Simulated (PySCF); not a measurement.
FSr (SMILES [F][Sr+]), charge +1, singlet, geometry from GFN2-xTB (such geometries of metal compounds can be far from the true shape) (core potentials on Sr).

PySCF was given this input:
```python
from pyscf import gto, scf, dft

mol = gto.M(
    atom='''
Sr   -0.000000   -0.000000   -0.412927
F     0.000000    0.000000    1.743470
''',
    basis='def2-qzvp',
    ecp={'Sr': 'def2-qzvp'},
    charge=1,
    spin=0,
    verbose=4,
)

mf = dft.RKS(mol)
mf.xc = 'pbe'
mf = mf.density_fit(auxbasis='def2-universal-jkfit')
mf.kernel()
mf.analyze()
```

Question: What does this run give for the nuclear repulsion energy, number of basis functions, total energy, HOMO energy?

Answer: 
| Property | Result |
|---|---|
| nuclear repulsion energy | 22.0859 Eh |
| number of basis functions | 106 |
| total energy | -130.3643 Eh |
| HOMO energy | -11.98 eV |
